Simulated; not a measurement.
Results of a calculation; reference values are marked as such.
Isoelectronic series with 10 electrons, all held in the configuration [Ne], which need not be the ground one along the series. Code: a radial shooting solver on a logarithmic mesh with Libxc functionals. Model: scalar-relativistic Kohn-Sham, r2SCAN, spin-polarised, spherical densities, finite nucleus; meta-GGA in the generalised Kohn-Sham scheme; Fermi nuclear charge, rms radius of each element as measured or else 0.836 A^(1/3) + 0.57 fm. Total energies (hartree) and mean radii <r> (bohr):

ion	E (hartree)	2p	2s	1s
Db95+	-24802.3578	0.04442	0.04580	0.01104
Sg96+	-25389.0565	0.04388	0.04505	0.01086
Bh97+	-25987.2375	0.04335	0.04432	0.01068
Hs98+	-26597.4894	0.04284	0.04358	0.01050
Mt99+	-27218.7097	0.04233	0.04286	0.01032
Ds100+	-27852.7451	0.04183	0.04215	0.01014
Rg101+	-28500.4100	0.04133	0.04145	0.009970
Cn102+	-29160.8938	0.04085	0.04075	0.009798
Fl104+	-30523.6133	0.03990	0.03937	0.009457
Mc105+	-31227.2875	0.03944	0.03869	0.009289
Lv106+	-31945.4360	0.03899	0.03802	0.009122
Ts107+	-32679.8096	0.03854	0.03736	0.008955
Og108+	-33430.5042	0.03811	0.03670	0.008790

Cost: 13 timed runs behind this took 0.07 to 0.08 s of wall time each (median 0.08 s), on one thread (processor not recorded).
